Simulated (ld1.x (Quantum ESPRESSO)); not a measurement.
## Pseudopotential generation for Nd: RRKJ, PBE, scalar-relativistic.

Input for ld1.x (Quantum ESPRESSO) 7.5:

```
&input
   title='Nd', zed=60., rel=1, dft='PBE', iswitch=3,
   config='[Xe] 4f4 5d0 6s1.5 6p0.5',
   nld=4, rlderiv=3.10, eminld=-5.0, emaxld=5.0, deld=0.02
 /
 &inputp
   pseudotype=2, tm=.false., lloc=0,
   nlcc=.false.,
   file_pseudopw='Nd.UPF', file_wfcaegen='ae.wfc', file_wfcncgen='nc.wfc', file_beta='beta', file_chi='chi'
 /
4
5P  2  1   6.00   0.00  1.95  1.95  0.0
5D  3  2   0.00   0.00  2.85  2.85  0.0
4F  4  3   4.00   0.00  1.25  1.25  0.0
5S  1  0   2.00   0.00  1.80  1.80  0.0
 &test
   configts(1)='4f4 5s2 5p6 5d0 6s1.5 6p0.5'
 /
```

Command:

```bash
ld1.x < Nd.in > Nd.out
```

Resulting log (shortened: banner, matrices, multipoles, cross overlaps and the repeated all-electron block are left out):

```
Program LD1 v.7.5
     --------------------------- All-electron run ----------------------------

     Nd
     scalar relativistic calculation

     atomic number is 60.00
     dft =PBE   lsd =0 sic =0 latt =0  beta=0.20 tr2=1.0E-14
     Exchange-correlation= PBE
                           (   1   4   3   4   0   0   0)
     mesh =1257 r(mesh) = 100.04854 a.u. xmin = -7.00 dx = 0.01250
     1 Ry =  13.60569312 eV, c = 137.03599908

     n l     nl                  e(Ry)          e(Ha)          e(eV)
     1 0     1S 1( 2.00)     -3190.1635     -1595.0818    -43404.3862
     2 0     2S 1( 2.00)      -516.0225      -258.0112     -7020.8434
     2 1     2P 1( 6.00)      -461.2740      -230.6370     -6275.9525
     3 0     3S 1( 2.00)      -111.9870       -55.9935     -1523.6607
     3 1     3P 1( 6.00)       -94.7235       -47.3618     -1288.7793
     4 0     4S 1( 2.00)       -22.3052       -11.1526      -303.4784
     4 1     4P 1( 6.00)       -16.6524        -8.3262      -226.5670
     3 2     3D 1(10.00)       -70.7848       -35.3924      -963.0763
     5 0     5S 1( 2.00)        -3.0202        -1.5101       -41.0926
     5 1     5P 1( 6.00)        -1.6693        -0.8347       -22.7122
     4 2     4D 1(10.00)        -8.6195        -4.3097      -117.2742
     4 3     4F 1( 4.00)        -0.1731        -0.0865        -2.3548
     5 2     5D 1( 0.00)        -0.1755        -0.0878        -2.3883
     6 0     6S 1( 1.50)        -0.2829        -0.1415        -3.8493
     6 1     6P 1( 0.50)        -0.1117        -0.0559        -1.5202

     final scf error:  4.8E-15 reached in  40 iterations

     Etot =  -19247.891667 Ry,   -9623.945833 Ha, -261880.907283 eV

     Ekin =   20487.030162 Ry,   10243.515081 Ha,  278740.245382 eV
     Encl =  -46746.592683 Ry,  -23373.296341 Ha, -636019.794589 eV
     Eh   =    7455.892210 Ry,    3727.946105 Ha,  101442.581374 eV
     Exc  =    -444.221356 Ry,    -222.110678 Ha,   -6043.939450 eV

     normalization and overlap integrals

     s(1S/1S) =  1.000000  <r> =   0.0236  <r2> =    0.0008  r(max) =   0.0151
     s(2S/2S) =  1.000000  <r> =   0.1010  <r2> =    0.0120  r(max) =   0.0857
     s(2P/2P) =  1.000000  <r> =   0.0888  <r2> =    0.0096  r(max) =   0.0693
     s(3S/3S) =  1.000000  <r> =   0.2663  <r2> =    0.0810  r(max) =   0.2449
     s(3P/3P) =  1.000000  <r> =   0.2645  <r2> =    0.0811  r(max) =   0.2389
     s(4S/4S) =  1.000000  <r> =   0.6073  <r2> =    0.4161  r(max) =   0.5659
     s(4P/4P) =  1.000000  <r> =   0.6431  <r2> =    0.4703  r(max) =   0.5875
     s(3D/3D) =  1.000000  <r> =   0.2417  <r2> =    0.0688  r(max) =   0.1956
     s(5S/5S) =  1.000000  <r> =   1.4728  <r2> =    2.4400  r(max) =   1.3240
     s(5P/5P) =  1.000000  <r> =   1.7270  <r2> =    3.3902  r(max) =   1.5003
     s(4D/4D) =  1.000000  <r> =   0.7071  <r2> =    0.5803  r(max) =   0.6176
     s(4F/4F) =  1.000000  <r> =   1.1229  <r2> =    1.8041  r(max) =   0.6657
     s(5D/5D) =  1.000000  <r> =   3.2230  <r2> =   12.8715  r(max) =   2.2104
     s(6S/6S) =  1.000000  <r> =   4.3924  <r2> =   21.8799  r(max) =   3.7835
     s(6P/6P) =  1.000000  <r> =   6.0255  <r2> =   41.5916  r(max) =   4.9811

     ------------------------ End of All-electron run ------------------------

     --------------------- Generating NC pseudopotential ---------------------

      Generating local pot.: lloc=0, matching radius rcloc =   1.8000

      Wfc   5P  rcut= 1.926  Estimated cut-off energy=       48.10 Ry
      This function has    0 nodes for 0 < r <    1.926

      Wfc   5D  rcut= 2.874  Estimated cut-off energy=       28.08 Ry
      This function has    0 nodes for 0 < r <    2.874

      Wfc   4F  rcut= 1.259  Estimated cut-off energy=      186.17 Ry
      This function has    0 nodes for 0 < r <    1.259

     ------------------- End of pseudopotential generation -------------------

     Computing logarithmic derivative in   3.11717
     Message from routine compute phi:
     negative determinant

      ld=  -0.648051 f2ae -1.201526 faenor  0.621628
     Message from routine compute phi:
     negative determinant

      ld=  -0.167680 f2ae  0.073563 faenor  0.580642
     Computing logarithmic derivative in   3.11717
     Computing the partial wave expansion
       no projector for channel:   0
     R is outside the sphere for l=    1 j= 0.00
     R is outside the sphere for l=    2 j= 0.00
     R is outside the sphere for l=    3 j= 0.00

     ---------------------- Testing the pseudopotential ----------------------

     Nd
     scalar relativistic calculation

     atomic number is 60.00   valence charge is 14.00
     dft =PBE   lsd =0 sic =0 latt =0  beta=0.20 tr2=1.0E-14
     mesh =1257 r(mesh) = 100.04854 xmin = -7.00 dx = 0.01250

     n l     nl             e AE (Ry)        e PS (Ry)    De AE-PS (Ry)
     4 3     4F   1( 4.00)       -0.17308       -0.17308        0.00000
     1 0     5S   1( 2.00)       -3.02025       -3.02026        0.00001
     2 1     5P   1( 6.00)       -1.66932       -1.66932        0.00000
     3 2     5D   1( 0.00)       -0.17554       -0.17554        0.00000
     2 0     6S   1( 1.50)       -0.28292       -0.29136        0.00845  !
     3 1     6P   1( 0.50)       -0.11173       -0.11210        0.00037

     eps = 3.2E-15  iter = 14

     Etot =  -19247.891667 Ry,   -9623.945833 Ha, -261880.907283 eV
     Etotps =  -112.377645 Ry,     -56.188823 Ha,   -1528.975756 eV

     Ekin =      95.831354 Ry,      47.915677 Ha,    1303.851988 eV
     Encl =    -224.445113 Ry,    -112.222556 Ha,   -3053.731329 eV
     Ehrt =      99.214453 Ry,      49.607226 Ha,    1349.881395 eV
     Ecxc =     -13.633893 Ry,      -6.816947 Ha,    -185.498570 eV
     Epseu=     -69.344445 Ry,     -34.672223 Ha,    -943.479240 eV

     ---------------------- End of pseudopotential test ----------------------
```

Generation and configuration tests took about 2.6 s on one core of a shared server CPU.
